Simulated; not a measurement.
Reactions of C3H9AlClN (`CC(C)[NH][AlH][Cl]`).

Gas-phase electronic energies from the program, PBE0-D4/def2-TZVP geometries. CCSD(T)/CBS is the MP2 limit (def2-TZVPP, def2-QZVPP) plus CCSD(T) − MP2 in def2-TZVPP, frozen cores. This one scheme is used for every species. Functionals use def2-TZVPP. For Ge outer-core shells are correlated without core-valence functions, which leaves a few kJ/mol of doubt a bond. Scalar relativity is left out up to krypton. One conformer a species, not always the lowest. Close contacts that the SMILES don't draw, and that count in the energies: H···Al 1.99 Å in `B[NH][AlH][Cl]`.

```
                                                                                 reaction  CCSD(T)/CBS(def2) (kJ/mol)
                  `CC(C)[NH][AlH][Cl]` + `N=C(F)C=O` → `CC(C)[NH][AlH][F]` + `N=C(Cl)C=O`                         -26
            `CC(C)[NH][AlH][Cl]` + `O[SiH2][SiH3]` → `O[SiH]([SiH3])[AlH][Cl]` + `CC(C)N`                          95
                   `CC(C)[NH][AlH][Cl]` + `C[SiH]1CO1` → `[Cl][AlH][SiH]1CO1` + `CNC(C)C`                           ?
`CC(C)[NH][AlH][Cl]` + `[F][AlH][NH][SiH3]` → `[SiH3][NH][AlH][Cl]` + `CC(C)[NH][AlH][F]`                           3
                   `CC(C)[NH][AlH][Cl]` + `BNC(C)C` → `BN(C(C)C)C(C)C` + `[NH2][AlH][Cl]`                           ?
              `CC(C)[NH][AlH][Cl]` + `B[NH][AlH2]` → `B[NH][AlH][Cl]` + `CC(C)[NH][AlH2]`                           5
                         `CC(C)[NH][AlH][Cl]` + `C=CCC` → `C=C[CH2][AlH][Cl]` + `CNC(C)C`                           ?
           `CC(C)[NH][AlH][Cl]` + `[CH3][GeH2][CH3]` → `[CH3][GeH2][AlH][Cl]` + `CNC(C)C`                         137
                             `CC(C)[NH][AlH][Cl]` + `BCOC` → `BC[O][AlH][Cl]` + `CNC(C)C`                         -48
                                `CC(C)[NH][AlH][Cl]` + CH₃OH → `C[O][AlH][Cl]` + `CC(C)N`                         -42
```

Question: Fill in the missing values. (Estimate.)

Answer: the program gave: `CC(C)[NH][AlH][Cl]` + `C[SiH]1CO1` → `[Cl][AlH][SiH]1CO1` + `CNC(C)C`: +177.0 kJ/mol; `CC(C)[NH][AlH][Cl]` + `BNC(C)C` → `BN(C(C)C)C(C)C` + `[NH2][AlH][Cl]`: -5.3 kJ/mol; `CC(C)[NH][AlH][Cl]` + `C=CCC` → `C=C[CH2][AlH][Cl]` + `CNC(C)C`: +127.1 kJ/mol.

Largest T1 diagnostic: 0.015, for `N=C(F)C=O`.

Wall-clock times of runs on species here (6 to 24 atoms): PBE0-D4/def2-TZVPP single point (26 runs), 1.1 to 22 s each on 2 to 4 threads, plus one NVIDIA H100 GPU for 3 of the runs; PBE0-D4/def2-TZVP relaxation (26 runs), 6 s to 2.9 min each on 2 to 4 threads, plus one NVIDIA H100 GPU for 3 of the runs; CCSD(T)/def2-QZVPP single point (2 runs), 27 to 87 s each on 2 threads, plus one NVIDIA H100 GPU for one of the runs; PBE0-D4/def2-TZVP vibrational analysis (21 runs), 23 s to 5.3 min each on 2 to 4 threads. They ran on various AMD EPYC, Arm Neoverse and Intel Xeon processors (where recorded). Some hosts and some GPUs were shared, so the times are rough. The program was a development build.
